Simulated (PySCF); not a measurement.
PySCF input:

```python
from pyscf import gto, scf, dft

mol = gto.M(
    atom='''
    C    -1.39021031   -0.64841379    1.00566775
    C    -0.61698583    0.42726344    0.26481970
    F    -1.25630931    0.71903126   -0.93264633
    C     0.82179664   -0.00549832    0.03098808
    O     1.61717138   -0.09439175    0.92946768
    O     1.09687490   -0.30006465   -1.24752609
    H    -1.44270428   -1.55691893    0.40484790
    H    -0.89788714   -0.87332865    1.95108082
    H    -2.40214268   -0.29721984    1.20389170
    H    -0.57715098    1.34961727    0.84881318
    H     2.02669552   -0.57788799   -1.27920265
    ''',
    basis='def2-tzvpd',
    charge=0,
    spin=0,
    verbose=4,
)

mf = scf.RHF(mol).density_fit(auxbasis='def2-universal-jkfit')
mf.conv_tol = 1e-9
mf.max_cycle = 100
mf.max_memory = 1500
mf.kernel()
if not mf.converged:
    mf = mf.newton()
    mf.kernel(mf.make_rdm1())
mf.analyze()
```

Q: Predict the final energy.

A: -365.85103 Eh (HF/def2-TZVPD).
